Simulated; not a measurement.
Reactions of CH$_{6}$S$_{2}$Si$_{2}$, SMILES `[SiH3][SiH]1CSS1`.

Isolated molecules relaxed with PBE0-D4/def2-TZVP; ΔE leaves out vibrations. CCSD(T)/CBS adds triple-zeta CCSD(T) − MP2 to the extrapolated MP2 energy (def2 sets, frozen cores). DFT in def2-TZVPP. def2 core potentials past Kr. For Br, In, Sn outer-core shells are correlated without core-valence functions, which leaves a few kJ/mol of doubt a bond. Scalar relativity is left out up to krypton. One conformer a species, not always the lowest. Close contacts that the SMILES don't draw, and that count in the energies: S···Si 2.66 Å in `[SiH3][SiH]1CSS1`; S···Si 2.66 Å in `C1[SiH2]SS1`.

```tsv
reaction	PBE-D4 (eV)	r2SCAN-D4 (eV)
`[SiH3][SiH]1CSS1` + `[OH][SnH]([F])[F]` → `[F][SnH]([F])[O][SiH3]` + `C1[SiH2]SS1`	-0.66	-0.89
`[SiH3][SiH]1CSS1` + `C[O][Al]([OH])[OH]` → `C[O][Al]([OH])[O][SiH3]` + `C1[SiH2]SS1`	-0.78	-1.02
`[SiH3][SiH]1CSS1` + `C=C[Si](O)(O)O` → `C=C[Si](O)(O)O[SiH3]` + `C1[SiH2]SS1`	-0.74	-0.95
`[SiH3][SiH]1CSS1` + `[OH][In]([SH])[Br]` → `[SiH3][O][In]([SH])[Br]` + `C1[SiH2]SS1`	-0.68	-0.92
`[SiH3][SiH]1CSS1` + `[OH][In]([Cl])[O][SiH3]` → `[SiH3][O][In]([Cl])[O][SiH3]` + `C1[SiH2]SS1`	-0.67	-0.91
`[SiH3][SiH]1CSS1` + `CC(F)S` → `CC(F)S[SiH3]` + `C1[SiH2]SS1`	-0.36	-0.46
```

Q: Give the CCSD(T)/CBS values in the same order. (Best estimate.)

A: the program gave: -0.99, -1.07, -1.02, -1.01, -1.00, -0.48 eV.

Largest T1 diagnostic: 0.015, for `[OH][In]([Cl])[O][SiH3]`.

Wall times of runs on species here (6 to 15 atoms): PBE-D4/def2-TZVPP single point (14 runs), 1.2 to 17 s each on 2 to 4 threads, plus one NVIDIA H100 GPU for 2 of the runs; PBE0-D4/def2-TZVP vibrational analysis (8 runs), 71 s to 4.5 min each on 2 to 4 threads, plus one NVIDIA H100 GPU for one of the runs. They ran on various AMD EPYC, Arm Neoverse and Intel Xeon processors (where recorded). Some hosts and some GPUs were shared, so the times are rough. The program was a development build.
